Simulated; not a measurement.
Reaction (substitution at a C–C bond): `CC[SiH](O)[SiH3]` + `CCO` → `CCOC` + `C[SiH](O)[SiH3]`

Isolated molecules relaxed with PBE0-D4/def2-TZVP; ΔE leaves out vibrations. CBS: MP2 limit from def2 TZ/QZ plus the TZ coupled-cluster correction, frozen cores. Functionals use def2-TZVPP. B3LYP here is the variant with VWN-RPA as its local correlation; programs differ in this. One conformer a species, not always the lowest.

`CC[SiH](O)[SiH3]`:

```xyz
15

C    -0.831   -1.181    1.788
C     0.196   -0.292    1.092
Si   -0.139   -0.055   -0.736
O    -1.634    0.608   -1.009
Si    1.415    1.399   -1.714
H    -0.599   -1.317    2.847
H    -0.875   -2.173    1.331
H    -1.834   -0.747    1.732
H     0.236    0.693    1.571
H     1.202   -0.719    1.190
H    -0.066   -1.401   -1.388
H    -2.394    0.029   -0.932
H     2.792    0.865   -1.508
H     1.184    1.543   -3.177
H     1.346    2.747   -1.087
```

`CCO`:

```xyz
9

C    -0.885   -0.185    0.131
C     0.623   -0.259    0.017
O     1.164    0.771   -0.785
H    -1.271   -1.023    0.716
H    -1.347   -0.210   -0.859
H    -1.197    0.738    0.630
H     0.920   -1.192   -0.466
H     1.079   -0.254    1.017
H     0.915    1.615   -0.400
```

`CCOC`:

Cartesian coordinates in Å:
```
C -0.839 0.397 -1.537
C -0.394 0.367 -0.097
O 0.613 -0.601 0.048
C 1.081 -0.691 1.363
H -1.229 -0.577 -1.838
H -0.002 0.648 -2.191
H -1.624 1.144 -1.677
H -1.242 0.128 0.565
H -0.013 1.354 0.212
H 1.855 -1.459 1.388
H 1.514 0.261 1.704
H 0.279 -0.972 2.060
```

`C[SiH](O)[SiH3]`:

Cartesian coordinates in Å:
```
C -0.514 0.730 1.471
Si 0.561 -0.209 0.265
O 1.870 0.680 -0.226
Si -0.610 -0.748 -1.690
H -0.885 1.658 1.029
H 0.040 0.982 2.380
H -1.376 0.123 1.764
H 1.019 -1.463 0.938
H 2.550 0.865 0.422
H -1.096 0.482 -2.374
H -1.797 -1.580 -1.340
H 0.238 -1.519 -2.639
```

(1) Is it downhill or uphill in electronic energy at CCSD(T)/CBS, and by how much? (Estimate.)

(2) What do these levels give: r2SCAN-D4, B3LYP-D4, ωB97M-V, PBE, r2SCAN, PBE0? (Estimate.)

Largest T1 diagnostic among the species: 0.012.

Results:

(1) Computed: Uphill: ΔE = +0.29 eV.

(2) The program gave: r2SCAN-D4 0.24, B3LYP-D4 0.23, ωB97M-V 0.26, PBE 0.25, r2SCAN 0.23, PBE0 0.26 eV.

The D4 term adds +0.03 eV with B3LYP and +0.02 eV with PBE0; it sums over pairs of atoms, weighted by their polarisabilities, and B3LYP, whose exchange is more repulsive, gets the larger term. In def2-TZVPP, CCSD(T) changes the Hartree–Fock value by +0.10 eV (the triples alone add +0.01 eV) and MP2 changes it by +0.13 eV.

Wall-clock times of runs on species here (9 to 15 atoms): PBE0-D4/def2-TZVPP single point (4 runs), 2.2 to 8.5 s each on 2 to 4 threads, plus one NVIDIA H100 GPU for one of the runs; B3LYP-D4/def2-TZVPP single point (4 runs), 2.5 to 9 s each on 2 to 4 threads, plus one NVIDIA H100 GPU for one of the runs; PBE0-D4/def2-TZVP relaxation (4 runs), 14 to 31 s each on 2 to 4 threads, plus one NVIDIA H100 GPU for one of the runs; PBE0-D4/def2-TZVP vibrational analysis (3 runs), 63 s to 5.2 min each on 2 to 4 threads. The processor was AMD EPYC 7R13 (where recorded). Some hosts and some GPUs were shared, and the program was a development build.
